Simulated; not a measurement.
Results of a calculation; reference values are marked as such.
Exchange energies: the exact (Fock) value of the Kohn-Sham orbitals and density-functional approximations, as 100 (|E| - |E exact|)/|E exact|, negative where the magnitude is too small. Species: Ac2+ [Rn] 7s1; Eu60+ [He] 2s1; K+ [Ar]; In2+ [Kr] 4d10 5s1. Level of theory: non-relativistic Kohn-Sham, exchange-only LDA, spin-polarised, spherical densities, point nucleus (a radial shooting solver on a logarithmic mesh with Libxc functionals). Every spin shell is full or empty, so the densities are truly spherical. Functionals are evaluated on that one density, not self-consistently.

\begin{tabular}{lrrrr}
functional & Ac2+ & Eu60+ & K+ & In2+ \\ \hline
exact (hartree) & -407.901 & -45.0799 & -32.4639 & -153.215 \\
LDA & -3.67 & -13.16 & -7.50 & -4.89 \\
B88 & +0.03 & -0.41 & -0.02 & +0.03 \\
RPBE & -0.27 & +0.15 & -0.06 & -0.22 \\
PW91 & +0.01 & -1.09 & -0.12 & 0.00 \\
OPTX & +1.97 & -0.25 & +0.12 & +1.23 \\
SOGGA & -1.77 & -5.79 & -3.37 & -2.29 \\
B86b & -0.04 & -0.50 & +0.06 & 0.00 \\
EV93 & -0.58 & +4.06 & +0.89 & -0.27 \\
r2SCAN & -0.24 & -0.32 & +0.02 & -0.09 \\
MS2 & -0.71 & +0.31 & +0.01 & -0.58 \\
Tao-Mo & -0.87 & +0.42 & -0.23 & -0.80 \\
\end{tabular}

Run times: 4 timed runs behind this took 0.08 to 0.43 s of wall time each, on one thread (processor not recorded).
